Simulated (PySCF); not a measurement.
Species: `CS[Si@@H](N)[SiH2][SiH2]C#N`. The columns A, B, C and D hold Mulliken, IAO, Hirshfeld and ESP-fitted charges (e) of one PBE0/pcSseg-1 density (PySCF), in a shuffled order. Coordinates in Å (GFN2-xTB); the density's dipole moment is (-2.34, 0.83, -4.47) D.

```json
{"atom": "C1", "x": "-3.213", "y": "-0.498", "z": "0.701", "A": "-0.412", "B": "-0.115", "C": "-0.498", "D": "-0.443"}
{"atom": "S2", "x": "-2.303", "y": "1.039", "z": "1.028", "A": "-0.306", "B": "-0.098", "C": "-0.177", "D": "-0.257"}
{"atom": "Si3", "x": "-0.864", "y": "0.914", "z": "-0.573", "A": "+0.618", "B": "+0.285", "C": "+0.729", "D": "+0.578"}
{"atom": "N4", "x": "0.145", "y": "2.269", "z": "-0.259", "A": "-0.627", "B": "-0.315", "C": "-0.845", "D": "-1.089"}
{"atom": "Si5", "x": "0.461", "y": "-0.987", "z": "-0.445", "A": "-0.099", "B": "+0.150", "C": "+0.100", "D": "+0.171"}
{"atom": "Si6", "x": "2.753", "y": "-0.609", "z": "-0.457", "A": "+0.444", "B": "+0.293", "C": "+0.472", "D": "+0.318"}
{"atom": "C7", "x": "3.466", "y": "-0.893", "z": "1.244", "A": "-0.185", "B": "-0.034", "C": "-0.143", "D": "+0.159"}
{"atom": "N8", "x": "3.875", "y": "-1.079", "z": "2.298", "A": "-0.203", "B": "-0.202", "C": "-0.198", "D": "-0.385"}
{"atom": "H9", "x": "-3.995", "y": "-0.567", "z": "1.450", "A": "+0.167", "B": "+0.056", "C": "+0.175", "D": "+0.227"}
{"atom": "H10", "x": "-3.653", "y": "-0.462", "z": "-0.291", "A": "+0.155", "B": "+0.045", "C": "+0.155", "D": "+0.149"}
{"atom": "H11", "x": "-2.542", "y": "-1.349", "z": "0.787", "A": "+0.166", "B": "+0.043", "C": "+0.152", "D": "+0.144"}
{"atom": "H12", "x": "-1.682", "y": "1.019", "z": "-1.797", "A": "-0.050", "B": "-0.090", "C": "-0.148", "D": "-0.122"}
{"atom": "H13", "x": "-0.249", "y": "3.072", "z": "0.205", "A": "+0.206", "B": "+0.121", "C": "+0.273", "D": "+0.439"}
{"atom": "H14", "x": "0.819", "y": "2.562", "z": "-0.946", "A": "+0.201", "B": "+0.117", "C": "+0.265", "D": "+0.412"}
{"atom": "H15", "x": "0.117", "y": "-1.828", "z": "0.715", "A": "+0.014", "B": "-0.058", "C": "-0.060", "D": "-0.053"}
{"atom": "H16", "x": "0.144", "y": "-1.854", "z": "-1.597", "A": "-0.017", "B": "-0.079", "C": "-0.084", "D": "-0.110"}
{"atom": "H17", "x": "3.552", "y": "-1.508", "z": "-1.298", "A": "-0.028", "B": "-0.058", "C": "-0.080", "D": "-0.071"}
{"atom": "H18", "x": "3.159", "y": "0.767", "z": "-0.774", "A": "-0.045", "B": "-0.062", "C": "-0.088", "D": "-0.067"}
```

Task: Which column most likely holds the ESP-fitted charges?

Result: D. Σ q r misses the density's dipole by 0.06 D (D), 0.48 D (C), 1.68 D (B), 1.97 D (A). Charges fitted to the outside potential are the only set here that is tied to the molecule's multipoles.

Task: And the Hirshfeld charges?

Result: B. The mean sizes are 0.123 e (B), 0.219 e (A), 0.258 e (C), 0.288 e (D), and Hirshfeld charges are commonly the smallest of these schemes.

As computed, A = Mulliken, B = Hirshfeld, C = IAO, D = ESP-fitted. Hydrogens on carbon: Mulliken +0.16 to +0.17, Hirshfeld +0.04 to +0.06, IAO +0.15 to +0.18, ESP-fitted +0.14 to +0.23 e.

The IAO scheme projects the occupied orbitals on a minimal set of polarised atomic orbitals and counts the electrons in each atom's part of it. The ESP scheme is a least-squares fit of atom-centred charges to the potential on four shells outside the van der Waals surface, with the total charge fixed.

Isolated species at its GFN2-xTB geometry (one conformer only).

The run behind these numbers computed NMR shieldings as well. On an Arm Neoverse N1 with one thread, no GPU, shared host, this took 73 s and 0.95 GiB of memory at its peak.

The values belong to the conformer `[CH3:1][S:2][Si@@H:3]([NH2:4])[SiH2:5][SiH2:6][C:7]#[N:8]`: C1–S2–Si3–N4 -175°, S2–Si3–Si5–Si6 -126°, Si3–Si5–Si6–C7 107°, H–N4–Si3–S2 -29°, H–N4–Si3–S2 -169°.
